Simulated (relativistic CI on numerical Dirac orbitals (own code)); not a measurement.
# One change at a time: Og⁵⁹⁺

Base calculation: Dirac-Coulomb-Breit CI, orbitals from a KLI potential per configuration, QED by a radiative potential, unscaled Slater integrals.

Configuration list (outside the closed core [Ar] 3d10): 4s2 4p6 4d10 4f13, 4s2 4p6 4d9 4f14, 4s2 4p6 4d10 4f12 5s, 4s2 4p6 4d10 4f11 5s2, 4s2 4p5 4d10 4f14, 4s2 4p6 4d10 4f12 5p, 4s2 4p6 4d10 4f11 5s 5p, 4s2 4p6 4d9 4f13 5s, 4s2 4p6 4d9 4f12 5s2, 4s2 4p6 4d10 4f12 5d, 4s2 4p6 4d8 4f14 5s, 4s2 4p6 4d10 4f11 5s 5d, 4s 4p6 4d10 4f14, 4s2 4p6 4d9 4f13 5p, 4s2 4p6 4d10 4f12 5f, 4s2 4p6 4d8 4f14 5p. Levels of other configurations are missing.

Variants: (1) P86 correlation estimate; (2) one mean potential for all configurations. Shifts of the energy above 4s2 4p6 4d10 4f13 2F°_7/2, in eV, for the lowest level and the first level of each name with at least 55 % of one term (blank where a level changes its place among those of its configuration and J or its character, or is not in the variant):

```tsv
Level	Base	Δ(1)	Δ(2)
4s2 4p6 4d10 4f13 2F°_7/2	0.00	0.00	0.00
4s2 4p6 4d10 4f13 2F°_5/2	51.10	0.00	-0.04
4s2 4p6 4d10 4f12 5s 4H_13/2	475.04	+1.51	-0.43
4s2 4p6 4d10 4f12 5s 2H_11/2	477.63	+1.51	-0.42
4s2 4p6 4d10 4f12 5s 4F_9/2	477.77	+1.51	-0.44
4s2 4p6 4d10 4f12 5s 4H_11/2	526.09	+1.51	-0.28
4s2 4p6 4d10 4f12 5s 4H_9/2	526.16	+1.51	-0.29
4s2 4p6 4d10 4f12 5s 4F_7/2	528.66	+1.51	-0.30
4s2 4p6 4d10 4f12 5s 4F_5/2	530.39	+1.51	-0.30
4s2 4p6 4d10 4f12 5s 2I_13/2	539.36	+1.51	-0.33
4s2 4p6 4d10 4f12 5s 2I_11/2	539.62	+1.51	-0.33
4s2 4p6 4d10 4f12 5s 4P_3/2	543.24	+1.51	-0.35
4s2 4p6 4d10 4f12 5s 2P_1/2	545.00	+1.51	-0.34
4s2 4p6 4d10 4f12 5s 4H_7/2	578.09	+1.51	-0.15
4s2 4p6 4d9 4f14 2D_5/2	582.88	+0.12	+0.03
4s2 4p6 4d10 4f12 5p 2P°_1/2	629.01	+1.81	-0.74
4s2 4p6 4d10 4f12 5p 2K°_13/2	665.71	+1.81	-0.51
4s2 4p6 4d10 4f12 5p 2H°_11/2	666.78	+1.81	-0.50
4s2 4p6 4d9 4f14 2D_3/2	752.49	+0.12	-0.12
4s2 4p6 4d10 4f11 5s2 4I°_15/2	967.77	+2.86	+1.91
4s2 4p6 4d10 4f11 5s2 2D°_5/2	987.87	+2.86	+1.74
4s2 4p6 4d10 4f11 5s2 4I°_13/2	1017.32	+2.86	+2.26
```

At this charge energies of transitions that change n are usually good to better than 1 %, and those within a shell (Δn = 0) to a few per cent.

Ionisation energy from the two ground configurations alone: base 3790.36 eV; P86 correlation estimate 3792.84 eV.

LS names give the leading component of a level, which can be under half, so a name can repeat, a term be missing and a line seem to break the LS rules.

Cost: 3 timed runs behind this took 1 to 1.6 s of wall time each, on one thread (processor not recorded).
